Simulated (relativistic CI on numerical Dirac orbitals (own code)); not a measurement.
**Fm²⁺ (5f12) in a crystal field**

Calculated by Dirac-Coulomb-Breit CI, KLI orbitals optimised for each configuration, model QED, valence Slater integrals scaled by 0.85, one configuration in a parametric crystal field (own radial code).

Field parameters in Wybourne normalisation; cubic f-shell fields have B⁴₄ = √(5/14) B⁴₀ and B⁶₄ = −√(7/2) B⁶₀. The field is a parameter set, without covalency.

S is read from ⟨S²⟩ = S(S + 1).

Levels (cm⁻¹, degeneracy): 0 (2), 105 (3), 568 (1), 860 (1), 914 (3), 936 (3), 3848 (2), 3923 (3), 3961 (1), 4758 (3), 12962 (3), 13210 (3).

Q: Which field gives this pattern?
A. Oh, B40 = -3770, B60 = 990 cm⁻¹
B. Oh, B40 = -3860, B60 = -1010 cm⁻¹
C. Oh, B40 = -4300, B60 = -490 cm⁻¹

A: C. Oh, B40 = -4300, B60 = -490 cm⁻¹, ground level with S = 0.98.
